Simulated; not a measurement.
Ionisation ladder of ytterbium, from Yb22+ to Yb43+. Each ion is in the ground configuration listed by NIST, and IE = E(next ion) - E(this ion). Calculated with a radial shooting solver on a logarithmic mesh with Libxc functionals: scalar-relativistic Kohn-Sham, PBE, spin-polarised, spherical densities, finite nucleus; open shells are filled with parallel spins first (spin-orbit coupling, left out, can overturn this in heavy ions); Fermi nuclear charge, rms radius 5.3108 fm.

species	configuration	E (hartree)	IE, Delta-SCF (eV)	-e(HOMO) (eV)	HOMO	<r> HOMO (bohr)	IE, NIST (eV)	kind	error (eV)
Yb22+	[Kr] 4d10 4f2	-13865.2963	616.64	594.98	4f up	0.501	610	theory	+6.6
Yb23+	[Kr] 4d10 4f1	-13842.6350	660.76	638.59	4f up	0.492	651	theory	+9.8
Yb24+	[Kr] 4d10	-13818.3526	887.51	865.94	4d	0.494	882	theory	+5.5
Yb25+	[Kr] 4d9	-13785.7374	931.85	910.05	4d down	0.490	924	theory	+7.8
Yb26+	[Kr] 4d8	-13751.4926	976.66	954.65	4d down	0.485	971	theory	+5.7
Yb27+	[Kr] 4d7	-13715.6010	1021.9	999.69	4d down	0.481	1019	theory	+2.9
Yb28+	[Kr] 4d6	-13678.0474	1067.5	1045.1	4d down	0.477	1065	theory	+2.5
Yb29+	[Kr] 4d5	-13638.8189	1125.9	1102.8	4d up	0.471	1114	theory	+11.9
Yb30+	[Kr] 4d4	-13597.4424	1173.6	1150.2	4d up	0.467	1175	theory	-1.4
Yb31+	[Kr] 4d3	-13554.3148	1221.7	1198.1	4d up	0.463	1224	theory	-2.3
Yb32+	[Kr] 4d2	-13509.4199	1270.1	1246.4	4d up	0.459	1275	theory	-4.9
Yb33+	[Kr] 4d1	-13462.7432	1318.9	1295.0	4d up	0.456	1324	theory	-5.1
Yb34+	[Kr]	-13414.2729	1538.6	1515.0	4p	0.452	1516	theory	+22.6
Yb35+	[Ar] 3d10 4s2 4p5	-13357.7315	1587.2	1563.8	4p down	0.449	1564	theory	+23.2
Yb36+	[Ar] 3d10 4s2 4p4	-13299.4027	1635.4	1612.2	4p down	0.446	1618	theory	+17.4
Yb37+	[Ar] 3d10 4s2 4p3	-13239.3033	1698.1	1673.9	4p up	0.443	1668	theory	+30.1
Yb38+	[Ar] 3d10 4s2 4p2	-13176.8979	1748.1	1724.0	4p up	0.440	1789	theory	-40.9
Yb39+	[Ar] 3d10 4s2 4p1	-13112.6547	1797.6	1773.8	4p up	0.438	1845	theory	-47.4
Yb40+	[Ar] 3d10 4s2	-13046.5928	1988.3	1963.9	4s	0.426	1978	theory	+10.3
Yb41+	[Ar] 3d10 4s1	-12973.5228	2044.9	2020.2	4s up	0.423	2036	semi-emp.	+8.5
Yb42+	[Ar] 3d10	-12898.3739	3463.7	3407.2	3d	0.190	3443	theory	+20.7
Yb43+	[Ar] 3d9	-12771.0843	3580.8	3523.7	3d down	0.188	3555	theory	+25.8

Reference values: NIST Atomic Spectra Database (exp. = measured, semi-emp. = semi-empirical, theory = theoretical value adopted there). Errors are taken from the NIST values before rounding. The ionisation energy per charge of the ion left behind rises most, in proportion, at Yb42+ ([Ar] 3d10), from 48.688 to 80.552 eV. Open shells are spherical and high-spin; term and fine-structure splittings are not resolved. Spin-orbit splitting is averaged out at the scalar-relativistic level.

Timing: 23 timed runs behind this took 0.14 to 0.21 s of wall time each (median 0.19 s), on one thread (processor not recorded).
